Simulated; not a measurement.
Reactions of `C=C(S)CF`.

Isolated molecules relaxed with PBE0-D4/def2-TZVP; ΔE leaves out vibrations. CBS: MP2 limit from def2 TZ/QZ plus the TZ coupled-cluster correction, frozen cores. This one scheme is used for every species. For Se outer-core shells are correlated without core-valence functions, which leaves a few kJ/mol of doubt a bond. Scalar relativity is left out up to krypton. Each species was taken in one conformer, which may not be the lowest.

```csv
reaction,MP2/CBS(def2) (kcal/mol),CCSD(T)/CBS(def2) (kcal/mol)
`C=C(S)CF` + `FBS` → `FBSCF` + `C=CS`,6.5,6.2
`C=C(S)CF` → `C=C(F)SC`,0.3,0.7
`C=C(S)CF` + H₂Se → `C=C(S)C[SeH]` + H–F,-15.9,-11.8
`C=C(S)CF` + NH₃ → `C=C(N)S` + `CF`,6.2,6.6
`C=C(S)CF` + CH₃OH → `C=C(S)OC` + `CF`,5.7,5.7
```

Largest T1 diagnostic: 0.014, for `FBS`.

Wall times of runs on species here: PBE0-D4/def2-TZVP vibrational analysis (10 runs), 1.2 s to 2.3 min each. They ran on 2 to 4 threads of various AMD EPYC, Arm Neoverse and Intel Xeon processors (where recorded). Some shared hosts; development build.
